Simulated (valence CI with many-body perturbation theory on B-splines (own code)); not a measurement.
# At²⁰⁺: what the settings do

Calculated by valence CI with perturbative core correlation (CI+MBPT): five valence electrons over a frozen Dirac-Fock core [Kr] 4d10 4f14, a basis of 6 s, 6 p, 5 d, 3 f, 1 g functions for each j, with the one-electron correlation potential Σ1 (screened to all orders), the two-electron term Σ2, the three-electron term Σ3, Breit, model QED; selected single and double excitations, second order for the rest, scaled by the run's own slope (own B-spline code, finite nucleus).

No measured spectrum was set against this ion. As an estimate, levels hold to about 250 cm⁻¹ or 0.2 % of their energy and the worst to 1 %, as in measured heavy ions of charge 2 to 7. The list stops below the first excitations out of the core.

The reference run has the lowest level (5s^2 5p1/2^2 5p3/2) J=3/2 and an ionisation energy of 521.388 eV. Its largest variational space holds 10000 state functions.

Levels are named by their leading jj configuration (3d3/2^4 stands for four electrons in 3d with j = 3/2), which in mixed levels can hold well under half, so a name can repeat and another be missing.

Changed runs:
A. Breit term on → off
B. cutoff of virtual states (hartree) 14450 → 2100
C. correlating orbitals by l 3 3 3 2 1 → 6 5 4 1 2
D. scale of Σ2 1 → 3 (bad on purpose)

Excitation energies of the reference run in cm⁻¹, and shifts in cm⁻¹:

| Level | Reference | A | B | C | D |
| --- | --- | --- | --- | --- | --- |
| (5s^2 5p1/2 5p3/2^2) J=3/2 | 282107 | +3350 | -22 | +30 | +7390 |
| (5s^2 5p1/2 5p3/2^2) J=5/2 | 304686 | +3397 | -22 | +32 | +5742 |
| (5s^2 5p1/2 5p3/2^2) J=1/2 | 333208 | +3335 | -22 | +45 | +3655 |
| (5s^2 5p3/2^3) J=3/2 | 619743 | +6688 | -44 | +67 | +11003 |
| Ionisation energy (eV) | 521.388 | +0.376 | -0.008 | +0.009 | +1.479 |

Time and hardware: 5 timed runs behind this took 57 to 74 s of wall time each (median 72 s), on one thread of Arm Neoverse V2. The hosts were shared, so the times are rough.
